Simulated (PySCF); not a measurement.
HN, triplet, at a GFN2-xTB geometry; B3LYP/6-31G*, IEF-PCM(water) in PySCF.

A correct input:

The PySCF input:
```python
from pyscf import gto, scf, dft, solvent

mol = gto.Mole()
mol.atom = '''
    N    -0.00000000   -0.00000000   -0.12795737
    H     0.00000000    0.00000000    0.89570158
'''
mol.basis = '6-31g*'
mol.spin = 2
mol.verbose = 4
mol.build()

mf = dft.UKS(mol)
mf.xc = 'b3lyp'
mf = mf.PCM()
mf.with_solvent.method = 'IEF-PCM'
mf.with_solvent.eps = 78.3553
mf.kernel()
```

It converges to -55.22184 Eh.

Edit:
```diff
 mf.with_solvent.method = 'IEF-PCM'
-mf.with_solvent.eps = 78.3553
+mf.with_solvent.eps = 'water'
 mf.kernel()
```

Task: Predict the outcome of the edited job.

Result: Eps was given the solvent's name. The program stops before any SCF cycle: `TypeError: unsupported operand type(s) for -: 'str' and 'float'`.

Edit:
```diff
 mf = mf.PCM()
-mf.with_solvent.method = 'IEF-PCM'
+mf.with_solvent.method = 'IEFPCM-SMD'
 mf.with_solvent.eps = 78.3553
```

Task: Predict the outcome of the edited job.

Result: The model's name is misspelt. The program stops before any SCF cycle: `RuntimeError: Unknown implicit solvent model: IEFPCM-SMD`.

Edit:
```diff
 mf.xc = 'b3lyp'
-mf = mf.PCM()
-mf.with_solvent.method = 'IEF-PCM'
-mf.with_solvent.eps = 78.3553
+mf.PCM()
 mf.kernel()
```

Task: What happens when this is run?

Result: mf.PCM() returns a new object, which wasn't kept. The run ends without an error, but with the wrong result: -55.21707 Eh against -55.22184 Eh for the correct input (3.00 kcal/mol).
